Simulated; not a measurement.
Task: Predict a relaxed structure of Pt(S2CMe)2 (C₄H₆PtS₄), charge 0, singlet, at PBE0-D4/def2-SVP.

Result: 
Cartesian coordinates in Å:
```
Pt -0.004 -0.057 -0.008
S -1.737 0.285 -1.577
C -0.529 0.370 -2.754
C -0.800 0.647 -4.188
S 1.023 0.155 -2.124
H -0.028 0.195 -4.827
H -1.794 0.276 -4.477
H -0.784 1.737 -4.357
S 1.728 -0.397 1.562
C 0.522 -0.452 2.743
C 0.803 -0.607 4.194
S -1.032 -0.266 2.109
H -0.049 -1.073 4.709
H 1.713 -1.202 4.354
H 0.967 0.389 4.640
```
The metal has 4 neighbours: S 2.36 Å, S 2.36 Å, S 2.36 Å, S 2.36 Å. This is one stationary point.

In the def2 sets Pt takes a core potential; there is no spin–orbit coupling. The relaxation made no stability test and no search for a lower SCF solution.

Time and hardware: the PBE0-D4/def2-SVP relaxation behind this (15 atoms in its input) took 59 s of wall time on 4 threads of Intel Xeon Platinum 8175M. The host was shared with other jobs. The program was a development build.
